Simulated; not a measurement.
`CC1CCO1` + `C[NH][GaH2]` → `C[N](C)[GaH2]` + `C1COC1` at 298.15 K and 1 bar (substitution at a C–C bond).

Calculated with an electronic-structure code (gas phase, PBE0-D4/def2-TZVP geometries, no zero-point term in ΔE). CBS: MP2 limit from def2 TZ/QZ plus the TZ coupled-cluster correction, frozen cores. For Ga outer-core shells are correlated without core-valence functions, which leaves a few kJ/mol of doubt a bond. Scalar relativity is left out up to krypton.

```json
{"species": "`CC1CCO1`", "CCSD(T)/CBS energy (Eh)": "-232.16011", "H − E (kJ/mol)": "318.9", "S (J/(mol·K))": "304.4"}
{"species": "`C[NH][GaH2]`", "CCSD(T)/CBS energy (Eh)": "-2020.30020", "H − E (kJ/mol)": "194.0", "S (J/(mol·K))": "303.2"}
{"species": "`C[N](C)[GaH2]`", "CCSD(T)/CBS energy (Eh)": "-2059.55128", "H − E (kJ/mol)": "270.6", "S (J/(mol·K))": "323.7"}
{"species": "`C1COC1`", "CCSD(T)/CBS energy (Eh)": "-192.89064", "H − E (kJ/mol)": "242.4", "S (J/(mol·K))": "276.5"}
```

H − E and S are ideal-gas, rigid-rotor, harmonic terms from PBE0-D4/def2-TZVP, for one conformer and one mirror image of each species. 1 Eh = 2625.50 kJ/mol, R = 8.31446 J/(mol·K).

Q: By hand: ΔE, ΔH, ΔS and ΔG.

A: ΔE = (-2059.55128) + (-192.89064) − (-232.16011) − (-2020.30020) = 0.01839 Eh = 48.3 kJ/mol. Δ(H − E) = 270.6 + 242.4 − 318.9 − 194.0 = 0.1, so ΔH = 48.4 kJ/mol. ΔS = 323.7 + 276.5 − 304.4 − 303.2 = -7.4 J/(mol·K). ΔG = 48.4 − 298.15 × (-7.4)/1000 = 50.6 kJ/mol.

Q: By hand: the equilibrium constant, and the temperature at which ΔG would vanish if ΔH and ΔS stayed fixed.

A: log₁₀ K = −ΔG/(RT ln 10) = -8.9. ΔH and −TΔS have one sign here, so there is no such temperature.

The number of gas molecules stays the same, so ΔS is small and ΔH decides. A doubt of 5 kJ/mol in ΔE shifts log₁₀ K by 0.9 here. Other conformers and mirror images would add mixing entropy, several J/(mol·K) or more a flexible species. Modes under 60 cm⁻¹, often nearly free rotors, make the harmonic entropy too high. These are equilibria of isolated gas molecules and say nothing of rates. Largest T1 diagnostic: 0.015 (customary marks: 0.02 for closed shells, 0.045 for open ones).

ΔS is within the doubt of such terms, so its sign, and with it that verdict, could turn.

Wall times of runs on species here (9 to 13 atoms): PBE0-D4/def2-TZVP relaxation (4 runs), 7.5 to 25 s each; PBE0-D4/def2-TZVP vibrational analysis (4 runs), 60 s to 2.8 min each. They ran on 4 threads of various Arm Neoverse and Intel Xeon processors. The hosts were shared with other jobs. The program was a development build.
